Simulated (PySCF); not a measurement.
## Basis-set dependence of population analyses: `[PH3+][B@H-](Br)CCl`

CH₆BBrClP.
Geometry (PBE0-D3(BJ)/def2-SVP, Å), atoms numbered from 1 in this order:
```
atom  x, y, z in Å
P1     1.400    0.141    0.339
B2    -0.289    0.448   -0.631
Br3   -0.683    2.388   -0.214
C4    -1.409   -0.529   -0.031
Cl5   -0.782   -2.226    0.028
H6     2.385    1.111    0.053
H7     2.109   -1.067    0.149
H8     1.324    0.221    1.749
H9     0.005    0.284   -1.798
H10   -2.309   -0.541   -0.661
H11   -1.714   -0.274    0.994
```

PBE0 throughout (PySCF), one geometry, spherical d and f functions. Isolated species at its PBE0-D3(BJ)/def2-SVP geometry (one conformer only). The calculation is non-relativistic, for bromine too. Atoms taken as equivalent share a column and are averaged. The first 7 of 9 kinds of atom are listed.

Mulliken charges (e):

```json
{"basis": "STO-3G", "functions": "52", "P1": "+0.474", "B2": "-0.019", "Br3": "-0.217", "C4": "-0.197", "Cl5": "-0.216", "H6/H7/H8": "+0.012", "H9": "-0.055"}
{"basis": "pcSseg-0", "functions": "81", "P1": "-0.104", "B2": "-0.074", "Br3": "-0.189", "C4": "-0.817", "Cl5": "-0.103", "H6/H7/H8": "+0.174", "H9": "+0.179"}
{"basis": "6-31G", "functions": "83", "P1": "+0.244", "B2": "-0.204", "Br3": "-0.098", "C4": "-0.618", "Cl5": "-0.044", "H6/H7/H8": "+0.069", "H9": "+0.058"}
{"basis": "6-31G*", "functions": "108", "P1": "+0.149", "B2": "-0.056", "Br3": "-0.228", "C4": "-0.544", "Cl5": "-0.102", "H6/H7/H8": "+0.093", "H9": "+0.045"}
{"basis": "cc-pVDZ", "functions": "121", "P1": "+0.198", "B2": "-0.150", "Br3": "-0.229", "C4": "-0.113", "Cl5": "-0.174", "H6/H7/H8": "+0.086", "H9": "+0.022"}
{"basis": "def2-SVP", "functions": "126", "P1": "+0.206", "B2": "-0.063", "Br3": "-0.257", "C4": "-0.085", "Cl5": "-0.210", "H6/H7/H8": "+0.064", "H9": "+0.020"}
{"basis": "aug-cc-pVDZ", "functions": "190", "P1": "-1.003", "B2": "-0.392", "Br3": "-0.431", "C4": "+0.241", "Cl5": "-0.213", "H6/H7/H8": "+0.433", "H9": "+0.828"}
{"basis": "def2-TZVP", "functions": "220", "P1": "+0.058", "B2": "-0.194", "Br3": "-0.218", "C4": "-0.154", "Cl5": "-0.188", "H6/H7/H8": "+0.124", "H9": "+0.032"}
{"basis": "cc-pVTZ", "functions": "255", "P1": "+0.170", "B2": "-0.120", "Br3": "-0.247", "C4": "-0.186", "Cl5": "-0.196", "H6/H7/H8": "+0.090", "H9": "+0.043"}
{"basis": "pcSseg-2", "functions": "305", "P1": "+0.333", "B2": "+0.016", "Br3": "-0.307", "C4": "-0.097", "Cl5": "-0.208", "H6/H7/H8": "+0.030", "H9": "+0.002"}
```

IAO charges (e):

```tsv
basis	functions	P1	B2	Br3	C4	Cl5	H6/H7/H8	H9
STO-3G	52	+0.550	-0.340	-0.105	-0.358	-0.125	+0.028	+0.004
pcSseg-0	81	+0.385	-0.281	-0.178	-0.371	-0.144	+0.071	+0.029
6-31G	83	+0.426	-0.274	-0.187	-0.368	-0.151	+0.058	+0.029
6-31G*	108	+0.551	-0.274	-0.197	-0.352	-0.146	+0.021	+0.023
cc-pVDZ	121	+0.544	-0.278	-0.192	-0.347	-0.147	+0.023	+0.023
def2-SVP	126	+0.560	-0.278	-0.191	-0.343	-0.140	+0.018	+0.018
aug-cc-pVDZ	190	+0.545	-0.278	-0.198	-0.352	-0.151	+0.025	+0.024
def2-TZVP	220	+0.578	-0.286	-0.194	-0.360	-0.142	+0.015	+0.024
cc-pVTZ	255	+0.562	-0.284	-0.194	-0.358	-0.145	+0.019	+0.024
pcSseg-2	305	+0.572	-0.285	-0.193	-0.360	-0.144	+0.016	+0.024
```

Hirshfeld charges (e):

```
      basis  functions      P1      B2     Br3      C4     Cl5  H6/H7/H8      H9
     STO-3G         52  +0.438  +0.015  -0.255  +0.007  -0.235    +0.025  -0.096
   pcSseg-0         81  +0.310  -0.035  -0.171  -0.106  -0.101    +0.038  -0.084
      6-31G         83  +0.290  -0.026  -0.193  -0.087  -0.118    +0.038  -0.071
     6-31G*        108  +0.291  -0.025  -0.196  -0.081  -0.119    +0.034  -0.067
    cc-pVDZ        121  +0.297  -0.039  -0.164  -0.106  -0.092    +0.032  -0.075
   def2-SVP        126  +0.310  -0.045  -0.165  -0.113  -0.081    +0.031  -0.079
aug-cc-pVDZ        190  +0.278  -0.043  -0.146  -0.127  -0.074    +0.032  -0.070
  def2-TZVP        220  +0.282  -0.044  -0.152  -0.120  -0.081    +0.032  -0.070
    cc-pVTZ        255  +0.284  -0.042  -0.155  -0.118  -0.083    +0.032  -0.070
   pcSseg-2        305  +0.282  -0.043  -0.146  -0.126  -0.078    +0.032  -0.071
```

ESP-fitted charges (e):

| basis | functions | P1 | B2 | Br3 | C4 | Cl5 | H6/H7/H8 | H9 |
| --- | --- | --- | --- | --- | --- | --- | --- | --- |
| STO-3G | 52 | +0.366 | -0.018 | -0.286 | -0.189 | -0.246 | +0.062 | -0.065 |
| pcSseg-0 | 81 | +0.136 | +0.115 | -0.303 | -0.322 | -0.206 | +0.099 | -0.063 |
| 6-31G | 83 | +0.260 | -0.009 | -0.291 | -0.270 | -0.213 | +0.071 | -0.030 |
| 6-31G* | 108 | +0.175 | +0.037 | -0.261 | -0.378 | -0.160 | +0.079 | -0.029 |
| cc-pVDZ | 121 | +0.117 | +0.047 | -0.242 | -0.361 | -0.149 | +0.091 | -0.037 |
| def2-SVP | 126 | +0.111 | +0.013 | -0.235 | -0.353 | -0.135 | +0.093 | -0.030 |
| aug-cc-pVDZ | 190 | +0.048 | +0.119 | -0.262 | -0.403 | -0.149 | +0.103 | -0.042 |
| def2-TZVP | 220 | +0.046 | +0.112 | -0.253 | -0.409 | -0.141 | +0.102 | -0.042 |
| cc-pVTZ | 255 | +0.066 | +0.113 | -0.257 | -0.393 | -0.146 | +0.098 | -0.045 |
| pcSseg-2 | 305 | +0.072 | +0.114 | -0.261 | -0.380 | -0.159 | +0.098 | -0.045 |

Some averages cover members that differ in this geometry, most widely: H6/H7/H8, Mulliken in aug-cc-pVDZ +0.406 to +0.488 e.

Which scheme is steadiest as the basis changes?

Largest range over the bases for any column: Hirshfeld 0.16 e, IAO 0.19 e, ESP-fitted 0.32 e, Mulliken 1.48 e. Hirshfeld charges move least and Mulliken charges most, counted in e. Without the minimal STO-3G basis the ranges are Hirshfeld 0.05, IAO 0.19, ESP-fitted 0.21, Mulliken 1.34 e.

How much do the charges still move between the two largest bases, cc-pVTZ and pcSseg-2?

At most, over all atoms: Mulliken 0.164 e, IAO 0.010 e, Hirshfeld 0.009 e, ESP-fitted 0.013 e.

What do the same runs give for the total energy, the frontier levels and the dipole moment?

```csv
basis,energy (Eh),HOMO (eV),LUMO (eV),μ (D)
STO-3G,-3403.9656,-4.02,4.55,5.40
pcSseg-0,-3437.6771,-7.33,0.13,4.51
6-31G,-3441.1534,-7.34,0.27,4.43
6-31G*,-3441.2904,-7.37,0.08,4.05
cc-pVDZ,-3441.6219,-7.31,0.09,4.01
def2-SVP,-3441.0330,-7.26,0.13,4.01
aug-cc-pVDZ,-3441.6336,-7.50,-0.61,3.82
def2-TZVP,-3441.6924,-7.48,-0.20,3.79
cc-pVTZ,-3441.7471,-7.48,-0.15,3.83
pcSseg-2,-3441.7539,-7.51,-0.30,3.86
```

The dipole is fixed by the density alone, so its range of 1.61 D shows that the density itself changes with the basis, not only its division among atoms.

Timing: 10 timed runs behind this (inputs of 11 atoms) took 4.3 to 60 s of wall time each (median 17 s), on one thread of Arm Neoverse V2. Among them: PBE0/STO-3G NMR shielding, 4.3 s; PBE0/6-31G NMR shielding, 8.7 s; PBE0/def2-SVP NMR shielding, 15 s; PBE0/cc-pVDZ NMR shielding, 18 s; PBE0/cc-pVTZ NMR shielding, 46 s; PBE0/pcSseg-2 NMR shielding, 60 s. The times give a sense of scale, and aren't a controlled comparison. The hosts were shared with other jobs.
